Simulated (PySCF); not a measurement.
```xyz
7

C      1.9573    -0.1401     0.0041
C      0.7569    -0.0541     0.0016
Si    -1.0700     0.0766    -0.0022
H      3.0219    -0.2163     0.0063
H     -1.6471    -1.1863    -0.5149
H     -1.4754     1.2019    -0.8740
H     -1.5433     0.3184     1.3792
```

Charge 0, multiplicity 1.

Task: Give the Mulliken and meta-Löwdin atomic charges from ωB97X-D3(BJ)/def2-TZVP in PySCF 2.14.0.

Result: 
| atom | Mulliken (e) | meta-Löwdin (e) |
|---|---|---|
| C1 | -0.18 | -0.14 |
| C2 | -0.21 | -0.30 |
| Si3 | 0.28 | 0.56 |
| H4 | 0.19 | 0.17 |
| H5 | -0.02 | -0.10 |
| H6 | -0.02 | -0.10 |
| H7 | -0.02 | -0.10 |
